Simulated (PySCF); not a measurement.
## Radial density of Ds⁸³⁺ (darmstadtium, charge +83)

UHF, [Ar] 3d9, 2D determinant. Calculation: PySCF 2.14, in an uncontracted even-tempered set (16 s from 31 bohr⁻², ratio 2.5; 13 p from 40 bohr⁻², ratio 2.5; 7 d from 40 bohr⁻², ratio 2.5; 4 f from 160 bohr⁻², ratio 2.7; 3 g from 240 bohr⁻², ratio 2.7); scalar relativity by spin-free X2C-1e.

```
r (bohr)  4πr²ρ (e/bohr)  4πr²(ρα − ρβ)
  0.0153           146.4         0.0662
  0.0257           209.0         0.5916
  0.0432           188.2         3.3715
  0.0727           158.8         9.2192
   0.122           145.3         7.4816
   0.206           15.40         0.8092
   0.346         0.08851         0.0053
```

Densities and radii are taken from the X2C orbitals without a picture-change correction, which distorts them close to the nucleus.

Spin-orbit coupling, absent here, splits the open shell strongly.

The PySCF run behind this took 23 s on one thread of Arm Neoverse N1. The host was shared, so the time is rough. Work shared with other runs, such as the integrals, isn't counted.
